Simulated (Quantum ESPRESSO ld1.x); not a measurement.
The numbers below are computed, except where a source is named.
Gd31+, configuration [Ar] 3d10 4s2 4p3. Level of theory: scalar-relativistic Kohn-Sham, LDA (Slater exchange, Perdew-Wang correlation), spin-polarised, spherical densities, point nucleus; open shells are filled with parallel spins first (ld1.x of Quantum ESPRESSO 7.5).

Unscreened Slater integrals over Kohn-Sham orbitals (cm^-1). They are taken over the spin-up orbitals.

integral,value
"F0(4p,4p)",388020
"F2(4p,4p)",202860
"F0(4p,4s)",392440
"G1(4p,4s)",265990
"F0(4p,3d)",492280
"F2(4p,3d)",140340
"G1(4p,3d)",45933
"G3(4p,3d)",46246
"F0(4p,3p)",484140
"F2(4p,3p)",149960
"G0(4p,3p)",40516
"G2(4p,3p)",48947
"F0(4s,4s)",397250
"F0(4s,3d)",499490
"G2(4s,3d)",46777
"F0(4s,3p)",491270
"G1(4s,3p)",49098
"F0(3d,3d)",918470
"F2(3d,3d)",467300
"F4(3d,3d)",300440
"F0(3d,3p)",859740
"F2(3d,3p)",414370
"G1(3d,3p)",456850
"G3(3d,3p)",300320
"F0(3p,3p)",824860
"F2(3p,3p)",414550

Derived for the open shells (J is the average intra-shell exchange parameter used in DFT+U). 4p: J = F2/5 = 40570 cm^-1.

The calculation behind this needed 1.2 s (wall time) on one thread (processor not recorded).
